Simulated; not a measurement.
Harmonic frequencies (cm⁻¹) at PBE0-D4/def2-TZVP from the program: 31, 159, 190, 430, 542, 568, 670, 821, 882, 991, 1187, 1337, 1915, 2508, 3831.

Each molecule was computed in one conformer, which needn't be the lowest.

**Question.** Which molecule is it?
A. `FC1C=C1`
B. `O[BH][AlH][F]`
C. `Cl[BH][SbH2]`
D. `[SiH3]C(Cl)Cl`

**Answer.** B.

Wall times of runs on species here: PBE0-D4/def2-TZVP vibrational analysis (4 runs), 54 to 85 s each. They ran on 2 threads of various Arm Neoverse and Intel Xeon processors. Shared hosts; development build.
